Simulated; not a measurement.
Geometry optimisation, DFT PBEsol, scalar-relativistic, plane waves, PAW.

input.yaml

```yaml
crystal:
  lattice:
    - [7.53, 0.0, 0.0]
    - [-3.765, 6.521171, 0.0]
    - [0.0, 0.0, 13.0]
  atoms:
    - { symbol: B, position: [0.0, 0.0, 0.0769231] }
    - { symbol: "N", position: [0.2222222, 0.1111111, 0.0769231] }
    - { symbol: B, position: [0.0, 0.3333333, 0.0769231] }
    - { symbol: "N", position: [0.2222222, 0.4444444, 0.0769231] }
    - { symbol: B, position: [0.0, 0.6666667, 0.0769231] }
    - { symbol: "N", position: [0.2222222, 0.7777778, 0.0769231] }
    - { symbol: B, position: [0.3333333, 0.0, 0.0769231] }
    - { symbol: "N", position: [0.5555556, 0.1111111, 0.0769231] }
    - { symbol: B, position: [0.3333333, 0.3333333, 0.0769231] }
    - { symbol: "N", position: [0.5555556, 0.4444444, 0.0769231] }
    - { symbol: B, position: [0.3333333, 0.6666667, 0.0769231] }
    - { symbol: "N", position: [0.5555556, 0.7777778, 0.0769231] }
    - { symbol: B, position: [0.6666667, 0.0, 0.0769231] }
    - { symbol: "N", position: [0.8888889, 0.1111111, 0.0769231] }
    - { symbol: B, position: [0.6666667, 0.3333333, 0.0769231] }
    - { symbol: "N", position: [0.8888889, 0.4444444, 0.0769231] }
    - { symbol: B, position: [0.6666667, 0.6666667, 0.0769231] }
    - { symbol: "N", position: [0.8888889, 0.7777778, 0.0769231] }
    - { symbol: Au, position: [0.1159033, 0.9081571, 0.2146154], spin: 1.0 }
magnetization:
  spin_polarized: true
basis:
  ecutwfc: 420.0
kpoints:
  mp_grid: { grid: [2, 2, 1] }
hamiltonian:
  xc: pbesol
  pseudopotentials: { kind: paw, paw: { folder: soft_1 } }
scf:
  occupations: { method: gaussian, width: 0.02 }
  lower_state_search: "off"
relax:
  f_tol: 0.03
  max_steps: 60
  adjacent_minimum: "off"
```

Command:

```bash
$ dft run input.yaml --threads 2 --pin off --max-ram 5120MiB --backend cpu --events-out ev --progress --plain --runs-dir out
```

Task: Where does it end, and by what steps?

Result: The forces met the threshold. The force dipped under the threshold on the way, but the program's further checks kept it going. Limits of this set-up: coarse k mesh, slab without dipole correction, PAW files made for another functional. After 11 steps the energy has fallen by 1.388 eV; Au19 moved furthest, 1.37 Å. Parted: B5–Au19 (2.38 → 3.76 Å), N6–Au19 (2.37 → 3.47 Å), N18–Au19 (2.33 → 3.46 Å).

```
step  energy less start (eV)  largest force component (eV/Å)  accepted
   0                  0.0000                           5.240       yes
   1                 -0.8523                           2.151       yes
   2                 -1.1484                           0.642       yes
   3                 -1.2346                           0.205       yes
   4                 -1.2740                           0.155       yes
   5                 -1.3096                           0.155       yes
   6                 -1.3494                           0.133       yes
   7                 -1.3759                           0.079       yes
   8                 -1.3857                           0.185       yes
   9                 -1.3878                           0.011       yes
  10                 -1.3878                           0.012       yes
  11                 -1.3880                           0.020       yes
```

```xyz
19
Lattice="7.5300 0.0000 0.0000 -3.7650 6.5212 0.0000 0.0000 0.0000 13.0000" Properties=species:S:1:pos:R:3
B -0.017 -0.078 1.002
N 1.254 0.655 0.994
B -1.257 2.105 0.960
N -0.003 2.831 0.959
B -2.511 4.276 0.961
N -1.255 4.999 0.960
B 2.525 -0.079 0.998
N 3.767 0.656 0.960
B 1.254 2.122 0.998
N 2.511 2.831 0.961
B 0.000 4.278 0.962
N 1.254 5.003 0.965
B 5.019 -0.071 0.962
N 6.270 0.656 0.960
B 3.765 2.105 0.961
N 5.019 2.829 0.952
B 2.508 4.279 0.963
N 3.763 4.999 0.962
Au -2.526 7.174 3.354
```

The run took 2.3 min on 2 threads of Arm Neoverse V2 (shared host), peak memory 1.1 GiB.
